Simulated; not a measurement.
One change: `[CH3][Mo](=[O])(=[O])[F]` becomes `[CH3][W](=[O])(=[O])[F]`.

PBE0-D4/def2-TZVP geometries, multiplicity 1.

Elements past krypton have def2 core potentials.

```tsv
property	`[CH3][Mo](=[O])(=[O])[F]`
size of the dipole moment (PBE/def2-TZVPP) / D	2.44
ideal-gas entropy at 298 K and 1 bar (rigid rotor, harmonic PBE0-D4/def2-TZVP) / J/(mol·K)	341
HOMO–LUMO gap (ωB97M-V/def2-TZVPP) / eV	10.93
size of the dipole moment (ωB97M-V/def2-TZVPP) / D	2.59
HOMO–LUMO gap (B3LYP/def2-TZVPP) / eV	5.96
zero-point energy (PBE0-D4/def2-TZVP) / kJ/mol	116.4
```

What does the change do to each property? (Estimate.)

Computed: 
```
                                                                                  property  `[CH3][W](=[O])(=[O])[F]`  shift
                                            size of the dipole moment (PBE/def2-TZVPP) / D                       2.83   0.39
ideal-gas entropy at 298 K and 1 bar (rigid rotor, harmonic PBE0-D4/def2-TZVP) / J/(mol·K)                        348      7
                                                   HOMO–LUMO gap (ωB97M-V/def2-TZVPP) / eV                      11.34   0.41
                                        size of the dipole moment (ωB97M-V/def2-TZVPP) / D                       3.00   0.41
                                                     HOMO–LUMO gap (B3LYP/def2-TZVPP) / eV                       6.29   0.33
                                            zero-point energy (PBE0-D4/def2-TZVP) / kJ/mol                      116.1   -0.3
```

With PBE0 the HOMO rises by 0.15 eV and the LUMO rises by 0.50 eV, so the gap widens by about 0.35 eV. PBE moves the HOMO by 0.20 eV and ωB97M-V by 0.05 eV. Dipoles are sizes alone; their direction can turn.

B3LYP here is the variant with VWN-RPA as its local correlation; programs differ in this.

Wall-clock times of runs on species here (8 atoms): PBE0-D4/def2-TZVPP single point (2 runs), 1.7 to 2.7 s each; B97M-V/def2-TZVPP single point (2 runs), 4.7 to 9.5 s each; wB97M-V/def2-TZVPP single point (2 runs), 6 to 9.5 s each; PBE0-D4/def2-TZVP relaxation (2 runs), 13 to 17 s each; PBE0-D4/def2-TZVP vibrational analysis (2 runs), 67 to 95 s each. They ran on 4 threads of Arm Neoverse V1 or Intel Xeon Platinum 8488C. The hosts were shared, so the times are rough. The program was a development build.
